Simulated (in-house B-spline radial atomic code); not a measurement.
KLI/ALDAx excitations of the uranium ion U⁶⁺

Method: KLI/ALDAx. Computed with an all-electron radial atomic-structure program (B-spline basis): linear response of the closed shell [Xe] 4f14 5d10 6s2 6p6 with the adiabatic LDA exchange kernel on the exchange-only KLI potential; scalar-relativistic (spin-free one-electron X2C), finite nucleus, no spin-orbit coupling, no double excitations, S, P, D and F terms only; shells from n = 4 respond. Only terms of natural parity with L up to 3 were computed.

Spin-orbit coupling is strong here, so these LS terms don't match observed levels.

Command:
```bash
python run_td.py task.json out
```
Settings (radii: box in bohr, nucleus in fm):
```
Z                        92
electrons                86
configuration            [Xe] 4f14 5d10 6s2 6p6
hamiltonian              x2c
method                   kli
box_radius               14.35
rms_radius               5.8571
intervals                100
```

Time taken, with all properties: 5.4 s on 1 thread of Arm Neoverse V2 (shared host).

The lowest states, in the order of their Tamm-Dancoff energies; the method's threshold (minus the highest occupied level) is 92.43 eV. Labels give the largest channel, * marks a mixed state, and oscillator strengths are full-response dipole values. Semilocal kernels can invert the small singlet-triplet splittings of Rydberg terms. Energies in eV:

```tsv
state	full response	Tamm-Dancoff	oscillator strength
6p → 5f 3D	?	?	-
6p → 5f 1D	17.141	17.415	-
6p → 6d 3P	27.983	28.049	-
6p → 6d 3F	28.556	28.610	-
6p → 6d 1F	30.31	30.35	-
6p → 6d 1P*	34.79	35.47	3.2
6p → 7s 3P	35.90	35.91	-
6p → 7s 1P	37.02	37.32	4.05
6s → 5f 3F	41.91	41.94	-
6s → 5f 1F	43.55	43.60	-
6p → 7p 3S	44.75	44.77	-
6p → 7p 3D	45.41	45.42	-
6p → 7p 1D	?	?	-
6p → 7p 1S	47.72	47.88	-
6p → 6f 3D	53.55	53.57	-
6p → 6f 1D	54.32	54.33	-
```

Question: Where does 6p → 7p 1D lie?

Answer: At 45.85 eV in full response, 45.86 eV in Tamm-Dancoff.

Question: Where does 6p → 5f 3D lie?

Answer: At 13.921 eV in full response, 13.988 eV in Tamm-Dancoff.

Question: How large is the singlet-triplet splitting of 6p → 5f (D terms) in Tamm-Dancoff?

Answer: 3.43 eV, from the unrounded values.

Question: What polarisabilities and dispersion coefficient does the method give?

Answer: Dipole 4.988 bohr³, quadrupole 15.93 bohr⁵, C6 29.92 hartree·bohr⁶ for two such species.
